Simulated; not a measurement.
Harmonic frequencies (cm⁻¹) at PBE0-D4/def2-TZVP from the program: 64, 87, 153, 200, 221, 314, 367, 526, 553, 668, 741, 824, 833, 890, 1012, 1015, 1020, 1021, 1048, 1050, 1291, 1293, 1444, 1444, 1670, 1674, 2217, 3129, 3129, 3141, 3145, 3213, 3213.

Each molecule was computed in one conformer, which needn't be the lowest.

Problem. Which molecule is it?
A. `C[SiH2]C1=C(F)C1`
B. `C=C[SiH](F)C=C`
C. `C[SiH](Cl)[GeH3]`
D. `C[Si](C)(N)N`

Solution. B.

Wall-clock times of runs on species here: PBE0-D4/def2-TZVP vibrational analysis (4 runs), 2.2 to 4 min each. They ran on 4 threads of Arm Neoverse V2 or Intel Xeon 6975P-C. Shared hosts; development build.
